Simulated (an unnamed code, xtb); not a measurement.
# Relative energy of two isomers of C6H5ClO

We compare I, `C=Cc1occc1Cl`, a singlet, with II, `O=CC1=C[C@H](Cl)C=C1`, a singlet. Both are isolated molecules in the gas phase, relaxed with PBE0-D3(BJ)/def2-SVP; the shapes shown needn't be the lowest conformers.

I (Å):

```xyz
13

C    -2.6217    2.5277   -0.0313
C    -1.7651    2.1791    0.9387
C    -1.3021    0.8404    1.1980
C    -1.1599   -1.3217    0.8743
C    -0.3423   -1.0690    1.9352
C    -0.4365    0.3378    2.1437
Cl    0.3750    1.2432    3.3476
O    -1.7347   -0.1887    0.4305
H    -3.0388    1.7835   -0.7142
H    -2.9250    3.5678   -0.1636
H    -1.3527    2.9312    1.6176
H    -1.4213   -2.2335    0.3437
H     0.2535   -1.7792    2.5021
```

II (Å):

```yaml
atoms:
  - { symbol: C, position_ang: [-0.6774, 2.0907, -0.5288] }
  - { symbol: C, position_ang: [-1.0792, 1.1572, 0.5417] }
  - { symbol: C, position_ang: [-2.3266, 0.6617, 0.7101] }
  - { symbol: C, position_ang: [-2.3120, -0.2745, 1.8763] }
  - { symbol: C, position_ang: [-0.9113, -0.1805, 2.4054] }
  - { symbol: C, position_ang: [-0.2005, 0.6303, 1.6025] }
  - { symbol: Cl, position_ang: [-3.5653, 0.1134, 3.0974] }
  - { symbol: O, position_ang: [-1.4193, 2.4892, -1.3912] }
  - { symbol: H, position_ang: [0.3923, 2.4210, -0.4907] }
  - { symbol: H, position_ang: [-3.1998, 0.8782, 0.0955] }
  - { symbol: H, position_ang: [-2.5270, -1.3033, 1.5338] }
  - { symbol: H, position_ang: [-0.5681, -0.7236, 3.2855] }
  - { symbol: H, position_ang: [0.8590, 0.8736, 1.7023] }
```

Quicker runs give these differences E(II) − E(I): GFN2-xTB +0.886 eV; HF/STO-3G +0.473 eV (at GFN2-xTB geometries); r2SCAN-D4/def2-SVP +0.345 eV (at GFN2-xTB geometries).

Q: Estimate E(II) − E(I) at the level CCSD(T)/def2-SVP + ΔMP2/def2-TZVPP.

A: Calculated at CCSD(T)/def2-SVP + ΔMP2/def2-TZVPP: E(II) − E(I) = +0.116 eV, so structure I lies lower.

How the difference moves with the method:

| level | geometry | E(II) − E(I) (eV) | departure from the last row (eV) | job, with rough time for the two |
| --- | --- | --- | --- | --- |
| GFN2-xTB | GFN2-xTB | +0.886 | +0.771 | optimisation |
| HF/STO-3G | GFN2-xTB | +0.473 | +0.357 | single point, 0.36 s |
| r2SCAN-D4/def2-SVP | GFN2-xTB | +0.345 | +0.229 | single point, 3.4 s |
| PBE0-D3(BJ)/def2-SVP | PBE0-D3(BJ)/def2-SVP | +0.282 | +0.166 | optimisation, 27 s |
| HF/def2-SVP | PBE0-D3(BJ)/def2-SVP | −0.026 | −0.142 | part of the CCSD(T) run |
| MP2/def2-SVP | PBE0-D3(BJ)/def2-SVP | +0.156 | +0.040 | part of the CCSD(T) run |
| CCSD(T)/def2-SVP | PBE0-D3(BJ)/def2-SVP | +0.060 | −0.056 | single point |
| CCSD(T)/def2-SVP + ΔMP2/def2-TZVPP | PBE0-D3(BJ)/def2-SVP | +0.116 |  | single point, 68 s |

As drawn, II has 1 C=O, 3 C–C, 1 C=C in place of 2 C∷O, 3 C∷C (∷ is an aromatic bond). Structure I has a 5-membered ring (with an aromatic ring), II a 5-membered ring.

HF/def2-SVP puts the two in the other order. The largest departure from CCSD(T)/def2-SVP + ΔMP2/def2-TZVPP is that of GFN2-xTB, 0.771 eV. The last row adds to CCSD(T) the change of the MP2 difference between the two basis sets, here +0.056 eV.

With thermal terms from frequencies at re-optimised GFN2-xTB minima (ideal gas, soft modes damped towards free rotors, one conformer each, 298.15 K, 1 atm): the zero-point term adds −0.035 eV; ΔH is +0.087 and ΔG +0.063 eV.

The correlated steps freeze 12 core orbitals. Mirror images aren't counted in ΔG. Codes used: unnamed code, xtb 6.7.1; the last row on 4 threads of Arm Neoverse V2 on a shared host.

Wall time of the runs with 13 atoms in the input: unnamed code (10 runs), 0.18 to 25 s each. They ran on 4 threads of Arm Neoverse V2. Each time covers all that its run computed. The machines were shared with other jobs. The unnamed code was a development build.
